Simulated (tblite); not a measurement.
[CH3Nb5O14]2- at step 6 of a GFN1-xTB optimisation (tblite, gas phase), coordinates in Å:

```
  1 Nb   -0.955   -1.208   -2.631
  2 Nb   -0.934    0.366   -0.224
  3 Nb    1.098    0.788   -2.550
  4 Nb    1.550    0.289    2.164
  5 Nb    1.513   -1.173   -0.251
  6 O    -0.719   -1.639   -4.272
  7 O    -2.577   -1.648   -2.245
  8 O    -0.720    0.619   -2.170
  9 O    -0.633   -1.424   -0.234
 10 O     1.137   -1.475   -2.000
 11 O    -2.568    0.863   -0.166
 12 O    -0.819    0.783    1.842
 13 O     1.068    0.614   -0.196
 14 O     1.425    2.429   -2.202
 15 O     1.486    0.579   -4.207
 16 O     1.160    0.779    3.772
 17 O     1.205   -1.442    1.644
 18 O     3.146    0.826    1.817
 19 O     3.151   -1.653   -0.273
 20 C    -1.780    0.696    2.858
 21 H    -2.787    1.023    2.518
 22 H    -1.524    1.333    3.729
 23 H    -1.925   -0.325    3.279
```

The bonding changed from the starting structure during the optimisation; the coordinates given are those used.

(1) What are the forces on the atoms (eV/Å)?

Answers

(1) 
```
  1 Nb    0.07    0.00    0.07
  2 Nb    0.08   -1.09    0.34
  3 Nb   -0.08   -0.29    0.24
  4 Nb   -0.27   -0.15   -0.29
  5 Nb    0.36    0.41    0.57
  6 O    -0.25   -0.13    0.07
  7 O     0.26   -0.23   -0.30
  8 O    -0.35    0.08   -0.28
  9 O    -0.86    0.66    0.28
 10 O    -0.36   -0.13   -0.60
 11 O     0.03    0.15    0.06
 12 O    -0.28    0.03    0.08
 13 O    -0.14    0.30    0.21
 14 O     0.26    0.31   -0.22
 15 O     0.23    0.15    0.23
 16 O     0.25   -0.25    0.06
 17 O     0.36    0.18    0.04
 18 O    -0.12    0.01    0.34
 19 O     0.23   -0.17   -0.14
 20 C     0.07    0.05   -0.16
 21 H     0.14    0.03   -0.13
 22 H     0.13    0.06   -0.14
 23 H     0.26    0.03   -0.31
```

A run of the GFN1-xTB geometry optimisation behind this (23 atoms in its input) needed 4.9 s of wall time on 2 threads of Arm Neoverse V2, with a peak memory of 0.16 GiB. The host was shared with other jobs, which can slow a run.
